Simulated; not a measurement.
Basis sets compared for cis-[V(NCS)2(ox)2]2- (VC6S2N2O8²⁻). Charge -2, multiplicity 2. Geometry PBE-D4/def2-SVP. The program on 2 threads of AMD EPYC 7R13 on a shared host and a share (18 GiB) of an NVIDIA H100 80GB HBM3; times are rough, and most runs start from earlier orbitals.

Cartesian coordinates in Å:
```
C -3.167 -0.985 0.048
C -1.031 2.583 1.808
C 0.486 -0.979 -2.498
C 0.116 0.542 -2.693
C 1.525 -1.166 1.967
C 2.442 -0.136 1.203
N -2.043 -0.575 0.018
N -0.690 1.616 1.190
O 0.359 -1.316 -1.246
O 0.830 -1.683 -3.440
O 0.129 1.108 -3.773
O -0.208 1.083 -1.529
O 0.290 -1.114 1.492
O 1.922 -1.888 2.867
O 3.633 -0.016 1.467
O 1.746 0.515 0.315
S -4.694 -1.537 0.080
S -1.489 3.891 2.655
V -0.155 0.059 0.068
```

Single mean-field runs in def2-TZVP are fitted with def2-universal-jkfit. A multiply charged anion in the gas phase is held together partly by the finite basis. At PBE-D4/def2-SVP, PBE-D4/def2-TZVP the highest occupied level of the charge -2 doublet lies above zero (up to 1.61 eV). The electron is either unbound and held by the finite basis, or the level is raised by self-interaction error.

| level | functions | energy (Eh) | HOMO (eV) | LUMO (eV) | wall time |
| --- | --- | --- | --- | --- | --- |
| PBE-D4/def2-SVP | 291 | -2678.1443 | 1.61 | 1.96 | 8.1 s |
| PBE0-D4/def2-SVP | 291 | -2678.1287 | -0.79 | 2.22 | 14 s |

Estimate the rows for PBE-D4/def2-TZVP (with forces), PBE0-D4/def2-TZVP.


```json
{"level": "PBE-D4/def2-TZVP (with forces)", "functions": "615", "energy (Eh)": "-2679.6424", "HOMO (eV)": "1.25", "LUMO (eV)": "1.60", "wall time": "6.5 s"}
{"level": "PBE0-D4/def2-TZVP", "functions": "615", "energy (Eh)": "-2679.6234", "HOMO (eV)": "-1.07", "LUMO (eV)": "2.07", "wall time": "8.5 s"}
```
